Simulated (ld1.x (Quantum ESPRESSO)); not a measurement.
## americium (Am): PAW pseudisation with PBE, scalar-relativistic reference atom.

```json
{"Element": "Am (Z = 95)", "Generator": "ld1.x (Quantum ESPRESSO) 7.5", "Type": "PAW", "Functional": "PBE", "Relativity": "scalar-relativistic", "Frozen core": "[Xe] 4f14 5d10", "Valence charge": "17", "Reference configuration": "5f7 6s2 6p6 6d0 7s2 7p0", "Partial waves": "6s (bound): rcut 2.40, rcutus 2.60 bohr; 7s (bound): rcut 2.40, rcutus 2.60 bohr; 6p (bound): rcut 2.40, rcutus 2.55 bohr; 7p (bound, empty): rcut 2.40, rcutus 2.55 bohr; 6d (bound, empty): rcut 2.10, rcutus 2.60 bohr; 6d channel at 0.45 Ry: rcut 2.10, rcutus 2.60 bohr; 5f (bound): rcut 1.10, rcutus 1.40 bohr; 5f channel at 0.3 Ry: rcut 1.10, rcutus 1.40 bohr", "Local potential": "all-electron potential smoothed inside 1.75 bohr (lloc = -1)", "Core correction": "Bessel-smoothed model core inside 1.40 bohr", "Augmentation charge": "PSQ, radius 0.95 bohr"}
```

Poles of the logarithmic derivatives, all-electron (AE) and pseudo (PS). s: poles at -3.7, 3.0 (AE) and -3.7, 0.3, 3.7 (PS) Ry. p: poles at -1.4 (AE) and -1.4, 4.1 (PS) Ry. d: poles at 1.2 (AE) and 1.2 (PS) Ry. f: poles at -0.1, 4.5 (AE) and -0.1, 4.5 (PS) Ry. Test radius 2.87 bohr.

- Configuration tests: test run stopped at test 3 of 7 (negative rho)
- Lowest eigenvalue of the overlap operator: -0.03 (p channel); it is negative, so in a basis up to 400 Ry S is not positive definite and the file is unfit for use
- Density cutoff estimated by the generator: 592 Ry

The ghost test of this file was not conclusive. Its overlap operator is not positive definite in a basis up to 400 Ry (lowest eigenvalue p -0.03), so the file is unfit for use: the generalised eigenproblem breaks down once the basis is large enough, and its test numbers describe a broken file.

The run behind this took 4.2 s (wall time) on one thread (processor not recorded).
